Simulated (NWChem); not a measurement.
```
               SMILES   formula       geometry optimised at
-  ------------------  --------  --------------------------
A  N[Si@@H](F)[SiH2]F  Si2NH5F2  B3LYP/6-31G* (spherical d)
B          C[SiH](O)F   CH5FOSi               PBE0/def2-SVP
C           CO[SiH2]F   CH5FOSi               PBE0/def2-SVP
D           O[SiH2]CF   CH5FOSi               PBE0/def2-SVP
```

Problem. Rank by dipole moment, lowest first, as NWChem gives it at PBE/def2-TZVP. Flexible species stand in one conformer each, which need not be the lowest.

Solution. D (0.44 D), C (1.52 D), A (1.84 D), B (2.15 D)
